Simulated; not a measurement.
Reactions of `N[SiH2][SiH2][SiH3]`.

Gas-phase electronic energies from the program, PBE0-D4/def2-TZVP geometries. CCSD(T)/CBS adds triple-zeta CCSD(T) − MP2 to the extrapolated MP2 energy (def2 sets, frozen cores). This one scheme is used for every species. No spin–orbit coupling; open shells (•) take unrestricted orbitals. For Ge outer-core shells are correlated without core-valence functions, which leaves a few kJ/mol of doubt a bond. Scalar relativity is left out up to krypton. Each species was taken in one conformer, which may not be the lowest.

Order these by ΔE at CCSD(T)/CBS, lowest first. (Estimate.)
A. `N[SiH2][SiH2][SiH3]` → `N[SiH2]`• + `[SiH2][SiH3]`•
B. `N[SiH2][SiH2][SiH3]` + GeH₄ → `[SiH3][SiH2][SiH2][GeH3]` + NH₃
C. `N[SiH2][SiH2][SiH3]` + CH₃SH → `CS[SiH2][SiH2]N` + SiH₄

C (-53.6 kJ/mol), B (+10.2 kJ/mol), A (+319.6 kJ/mol).

Largest T1 diagnostic: 0.015, for `N[SiH2]`•.

Wall-clock times of runs on species here: PBE0-D4/def2-TZVP vibrational analysis (7 runs), 7.5 s to 2.9 min each. They ran on 2 to 8 threads of various AMD EPYC, Arm Neoverse and Intel Xeon processors (where recorded). Some shared hosts; development build.
